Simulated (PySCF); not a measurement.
## Unknown compound

An unknown has the formula C$_{6}$H$_{12}$OSi. Its calculated NMR data are:

¹H NMR (500 MHz, computed): δ 6.57 (m, 1H), 4.90 (d, 2H), 4.41 (m, 1H), 4.25 (m, 1H), 2.37 (m, 2H), 2.13 (m, 1H), 1.82 (m, 1H), 1.79 (m, 1H), 1.72 (m, 2H).

¹³C{¹H} NMR (computed): δ 158.5 (CH), 94.2 (CH2), 22.7 (CH2), 22.2 (CH2), 17.0 (CH).

[PySCF: geometry from PBE0-D3(BJ)/def2-SVP; shielding tensors at PBE0/pcSseg-1 (GIAO); averaged over atoms made equivalent by symmetry, fast rotation or ring inversion; single conformer; isolated molecule; non-relativistic]

δ = σ(ref) − σ, references computed at the same level: ¹H and ¹³C against TMS.

Problem. Propose a structure and justify it.

Solution. 
1. Rings plus π bonds: 2 (1 ring in the answer).
2. 5 carbon signals for 6 carbons: some carbons are equivalent by symmetry or fast rotation.
3. Carbon types of the structure: 2 × CH, 4 × CH2, leaving 2 H on heteroatoms.
4. δC 158.5: alkene carbon bearing oxygen; an sp2 carbon further deshielded by the attached heteroatom.
5. δC 94.2: β carbon of an enol-ether or enamine type C=C; the O or N lone pair pushes π density onto this β carbon and shields it.
6. δC 22.7, 22.2: sp3 CH2 in a ring; saturated and bonded to C and H only.
7. δC 17.0: sp3 CH bonded to Si.
8. δH 6.57: hydrogen on an alkene carbon bearing oxygen; olefinic region.
9. δH 4.41, 4.25: hydrogen on a β carbon of an enol-ether or enamine type C=C; lone-pair donation from O or N shields it, upfield of ordinary alkene protons.
10. δH 1.79: hydrogen on an sp3 CH bonded to Si.

These data were computed for SMILES C1C([SiH2]OC=C)CC1.

The data come from this structure; uniqueness wasn't tested.

Shifts are as computed. Against solution values, carbons near 30 ppm lie about +2 ppm off and those near 130 ppm about +5 ppm. Of 1309 compounds with measured shifts, 239 miss one by over three times the rms of a fit or turn the order of signals round; such compounds aren't used in these exercises. Multiplicities follow the n + 1 count of equivalent neighbours, as no J values were calculated; m marks all less simple cases, F and P coupling included.

Run time: the PBE0/pcSseg-1 NMR shielding run behind this (20 atoms in its input) took 56 s of wall time on one thread of Arm Neoverse N1, with a peak memory of 0.95 GiB. The host was shared, so the time is rough.
